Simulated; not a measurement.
S II, 15 electrons, occupied as [Ne] 3s2 3p3 (the NIST ground configuration). Calculated with a radial shooting solver on a logarithmic mesh with Libxc functionals: scalar-relativistic Kohn-Sham, Wu-Cohen GGA, spin-polarised, spherical densities, finite nucleus; open shells are filled with parallel spins first; Fermi nuclear charge, rms radius 3.2611 fm.

Normalised radial functions P(r) = r R(r), r in bohr:

r	3p up
0.00685	0.0018
0.01014	0.0038
0.015	0.0079
0.0222	0.0162
0.03286	0.0324
0.04863	0.0625
0.07197	0.1142
0.1065	0.1922
0.1576	0.2873
0.2333	0.3580
0.3452	0.3244
0.5109	0.1080
0.7562	-0.2752
1.119	-0.6545
1.656	-0.7748
2.451	-0.5503
3.627	-0.2210
5.368	-0.0445
7.945	-0.0032
11.76	-0.0001

3p up: eigenvalue -17.890 eV, 1 radial node at r = 0.578 bohr, <r> = 1.87 bohr, 90 % of the charge inside 2.88 bohr.

Time and hardware: the calculation behind this took 0.17 s of wall time on one thread (processor not recorded).
